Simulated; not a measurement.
Species: P3+. Configuration: [He] 2s1.75 2p6 3s2 3d0.25 (fractional occupations, a model configuration).

Calculated with a radial shooting solver on a logarithmic mesh with Libxc functionals: scalar-relativistic Kohn-Sham, XLYP, spin-polarised, spherical densities, finite nucleus; open shells are filled with parallel spins first; Fermi nuclear charge, rms radius 3.1889 fm.

Energy parts (eV):
total: -9205.103
kinetic: 9236.008
electron-nucleus: -21449.956
Hartree: 3609.214
exchange-correlation: -600.369

Orbitals (lengths in bohr, moments of r in powers of bohr):
orbital  occ.  eigenvalue (eV)     <r>
1s up       1        -2134.907  0.1035
1s down     1        -2134.427  0.1035
2s up       1        -218.5844  0.5155
2s down  0.75        -217.6541  0.5160
2p up       3        -169.6075  0.4785
2p down     3        -168.7737  0.4789
3s up       1         -47.2701   1.640
3s down     1         -46.8649   1.642
3d up    0.25         -22.9877   2.162

The highest occupied level is 3d up at -22.988 eV. The electron density at the nucleus is 2386 e/bohr^3 (large components only).

Empty levels of this run are not shown, since the potential may be unsettled where no density lies.

The calculation behind this took 0.31 s on one thread of Arm Neoverse N1. The host was shared, so the time is rough.
